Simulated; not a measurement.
Species: Sg+. Configuration: [Rn] 5f14 6d3 7s2.

Method: scalar-relativistic Kohn-Sham, PBE, spin-polarised, spherical densities, point nucleus; open shells are filled with parallel spins first (spin-orbit coupling, left out, can overturn this in heavy ions); computed with a radial shooting solver on a logarithmic mesh with Libxc functionals.

Energy parts (hartree):
| part | energy |
|---|---|
| total | -40534.0038 |
| kinetic | 51909.2133 |
| electron-nucleus | -106472.6140 |
| Hartree | 14644.4280 |
| exchange-correlation | -615.0311 |

Orbitals (lengths in bohr, moments of r in powers of bohr; <r^-3> diverges for s and p1/2):
[
 {"orbital": "1s up", "occ.": "1", "eigenvalue (hartree)": "-6120.378", "<r^4>": "8.657e-08", "<r^-3>": "-"},
 {"orbital": "1s down", "occ.": "1", "eigenvalue (hartree)": "-6120.378", "<r^4>": "8.657e-08", "<r^-3>": "-"},
 {"orbital": "2s up", "occ.": "1", "eigenvalue (hartree)": "-1213.492", "<r^4>": "0.00001096", "<r^-3>": "-"},
 {"orbital": "2s down", "occ.": "1", "eigenvalue (hartree)": "-1213.490", "<r^4>": "0.00001096", "<r^-3>": "-"},
 {"orbital": "2p up", "occ.": "3", "eigenvalue (hartree)": "-941.0390", "<r^4>": "0.00001217", "<r^-3>": "89420"},
 {"orbital": "2p down", "occ.": "3", "eigenvalue (hartree)": "-941.0369", "<r^4>": "0.00001217", "<r^-3>": "89420"},
 {"orbital": "3s up", "occ.": "1", "eigenvalue (hartree)": "-320.0126", "<r^4>": "0.0003880", "<r^-3>": "-"},
 {"orbital": "3s down", "occ.": "1", "eigenvalue (hartree)": "-320.0120", "<r^4>": "0.0003880", "<r^-3>": "-"},
 {"orbital": "3p up", "occ.": "3", "eigenvalue (hartree)": "-246.7948", "<r^4>": "0.0005381", "<r^-3>": "22980"},
 {"orbital": "3p down", "occ.": "3", "eigenvalue (hartree)": "-246.7942", "<r^4>": "0.0005381", "<r^-3>": "22980"},
 {"orbital": "3d up", "occ.": "5", "eigenvalue (hartree)": "-197.9940", "<r^4>": "0.0004272", "<r^-3>": "2178"},
 {"orbital": "3d down", "occ.": "5", "eigenvalue (hartree)": "-197.9925", "<r^4>": "0.0004272", "<r^-3>": "2178"},
 {"orbital": "4s up", "occ.": "1", "eigenvalue (hartree)": "-88.52742", "<r^4>": "0.007362", "<r^-3>": "-"},
 {"orbital": "4s down", "occ.": "1", "eigenvalue (hartree)": "-88.52563", "<r^4>": "0.007362", "<r^-3>": "-"},
 {"orbital": "4p up", "occ.": "3", "eigenvalue (hartree)": "-64.82747", "<r^4>": "0.01138", "<r^-3>": "6500"},
 {"orbital": "4p down", "occ.": "3", "eigenvalue (hartree)": "-64.82587", "<r^4>": "0.01138", "<r^-3>": "6500"},
 {"orbital": "4d up", "occ.": "5", "eigenvalue (hartree)": "-46.22924", "<r^4>": "0.01388", "<r^-3>": "576.0"},
 {"orbital": "4d down", "occ.": "5", "eigenvalue (hartree)": "-46.22730", "<r^4>": "0.01388", "<r^-3>": "576.0"},
 {"orbital": "4f up", "occ.": "7", "eigenvalue (hartree)": "-28.17142", "<r^4>": "0.01323", "<r^-3>": "134.5"},
 {"orbital": "4f down", "occ.": "7", "eigenvalue (hartree)": "-28.16962", "<r^4>": "0.01323", "<r^-3>": "134.5"},
 {"orbital": "5s up", "occ.": "1", "eigenvalue (hartree)": "-21.72601", "<r^4>": "0.1127", "<r^-3>": "-"},
 {"orbital": "5s down", "occ.": "1", "eigenvalue (hartree)": "-21.72156", "<r^4>": "0.1127", "<r^-3>": "-"},
 {"orbital": "5p up", "occ.": "3", "eigenvalue (hartree)": "-14.00102", "<r^4>": "0.2007", "<r^-3>": "1766"},
 {"orbital": "5p down", "occ.": "3", "eigenvalue (hartree)": "-13.99734", "<r^4>": "0.2007", "<r^-3>": "1765"},
 {"orbital": "5d up", "occ.": "5", "eigenvalue (hartree)": "-7.43328", "<r^4>": "0.3665", "<r^-3>": "134.4"},
 {"orbital": "5d down", "occ.": "5", "eigenvalue (hartree)": "-7.42977", "<r^4>": "0.3655", "<r^-3>": "134.4"},
 {"orbital": "5f up", "occ.": "7", "eigenvalue (hartree)": "-1.42822", "<r^4>": "1.471", "<r^-3>": "19.67"},
 {"orbital": "5f down", "occ.": "7", "eigenvalue (hartree)": "-1.41634", "<r^4>": "1.411", "<r^-3>": "19.83"},
 {"orbital": "6s up", "occ.": "1", "eigenvalue (hartree)": "-3.69722", "<r^4>": "2.403", "<r^-3>": "-"},
 {"orbital": "6s down", "occ.": "1", "eigenvalue (hartree)": "-3.67378", "<r^4>": "2.356", "<r^-3>": "-"},
 {"orbital": "6p up", "occ.": "3", "eigenvalue (hartree)": "-1.83116", "<r^4>": "6.624", "<r^-3>": "292.0"},
 {"orbital": "6p down", "occ.": "3", "eigenvalue (hartree)": "-1.78314", "<r^4>": "6.445", "<r^-3>": "299.2"},
 {"orbital": "6d up", "occ.": "3", "eigenvalue (hartree)": "-0.46028", "<r^4>": "49.78", "<r^-3>": "10.27"},
 {"orbital": "6d down", "occ.": "0", "eigenvalue (hartree)": "-0.39488", "<r^4>": "57.79", "<r^-3>": "10.17"},
 {"orbital": "7s up", "occ.": "1", "eigenvalue (hartree)": "-0.54632", "<r^4>": "106.8", "<r^-3>": "-"},
 {"orbital": "7s down", "occ.": "1", "eigenvalue (hartree)": "-0.49003", "<r^4>": "122.3", "<r^-3>": "-"}
]

The highest occupied level is 6d up at -12.525 eV. Summed over all electrons, <r^2> = 71.95 bohr^2, which gives a Langevin (diamagnetic) susceptibility term of -57 x 10^-6 cm^3/mol. The density falls to 0.001 e/bohr^3 at r = 4.43 bohr.

Timing: the calculation behind this took 0.45 s on one thread (processor not recorded).
